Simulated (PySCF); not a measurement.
Lowest singlet excitation (eV) of eight silicon and germanium compounds: TDA-PBE beside TDA-LC-ωPBE, computed with PySCF for isolated molecules in the bases named; differences from unrounded values. The eight are the first of their class met in an unordered collection, after screening for sound electronic states; none was chosen by its value. Each molecule has one DFT geometry for both levels.

| molecule | basis | TDA-LC-ωPBE | TDA-PBE | difference |
|---|---|---|---|---|
| C3H5FSi, SMILES C(=CF)=C[SiH3] | def2-SVPD | 4.69 | [?] | [?] |
| Si(All)(Cl)2(F) (C3H5Cl2FSi), SMILES C=CC[Si](F)(Cl)Cl | def2-SVPD | 7.53 | 5.74 | -1.79 |
| 3-silylpropylsilane (C₃H₁₂Si₂), SMILES C(CC[SiH3])[SiH3] | def2-SVPD | 8.57 | [?] | [?] |
| 1,3-disilylpropan-2-ylsilane (C₃H₁₄Si₃), SMILES [SiH3]CC([SiH3])C[SiH3] | def2-SVPD | 7.89 | 6.11 | -1.77 |
| C₂H₁₂N₂Si₂, SMILES C[Si@H](CN)N[SiH3] | def2-SVPD | 6.76 | [?] | [?] |
| CH7ClN2Si, SMILES NC[Si@@H](N)Cl | def2-SVPD | 6.61 | 4.97 | -1.64 |
| Si(OH)3(NH2) (H5NO3Si), SMILES N[Si](O)(O)O | def2-SVPD | 7.51 | 5.65 | -1.86 |
| C₂H₄ClFOSi, SMILES CC(=O)[Si@@H](F)Cl | def2-SVPD | 3.54 | 3.33 | -0.22 |

### Question
Some entries are withheld; supply them. (An estimate is asked for; the answer gives what the named calculation found.)

### Answer

- 3-silylpropylsilane (C₃H₁₂Si₂), SMILES C(CC[SiH3])[SiH3], TDA-PBE: 6.79
- 3-silylpropylsilane (C₃H₁₂Si₂), SMILES C(CC[SiH3])[SiH3], difference: -1.78
- C3H5FSi, SMILES C(=CF)=C[SiH3], TDA-PBE: 4.19
- C3H5FSi, SMILES C(=CF)=C[SiH3], difference: -0.51
- C₂H₁₂N₂Si₂, SMILES C[Si@H](CN)N[SiH3], TDA-PBE: 4.71
- C₂H₁₂N₂Si₂, SMILES C[Si@H](CN)N[SiH3], difference: -2.05

TDA-PBE lies below TDA-LC-ωPBE in 8 and above it in 0 of the eight; the mean signed difference is -1.45 and the largest -2.05 eV.
